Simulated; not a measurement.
Question: These are the eigenvalues of the occupied orbitals of an atom or ion with whole-number occupations (Ry). Calculated with a radial shooting solver on a logarithmic mesh with Libxc functionals: scalar-relativistic Kohn-Sham, PBE, spin-polarised, spherical densities, point nucleus.

1s up: -7664.607
1s down: -7664.602
2s up: -1410.834
2s down: -1410.831
2p up: -1188.561
2p down: -1188.557
3s up: -352.0517
3s down: -352.0485
3p up: -289.6405
3p down: -289.6369
3d up: -231.9293
3d down: -231.9259
4s up: -88.46676
4s down: -88.46144
4p up: -68.05560
4p down: -68.04998
4d up: -46.30666
4d down: -46.30041
4f up: -22.80099
4f down: -22.79424
5s up: -20.57571
5s down: -20.56114
5p up: -14.48044
5p down: -14.46613
5d up: -7.82143
5d down: -7.79575
6s up: -5.20184
6s down: -5.08637
6p up: -3.72789
6p down: -3.59745

Which element is it, and in what charge state? The configuration may be excited. Open shells, if any, are filled with parallel spins first.

Answer: Z = 88, radium, charge +4: Ra4+ in [Hg] 6p4. The list shows which subshells hold electrons but not how many an open one holds; the 1s level, -3832.3 hartree, gives Z - s = 87.5 by -(Z - s)^2/2, which with screening and relativity narrows Z to a few neighbours, and the depths of the outer levels then fix element, charge and occupations together.

Timing: the run behind this took 0.41 s (wall time) on one thread (processor not recorded).
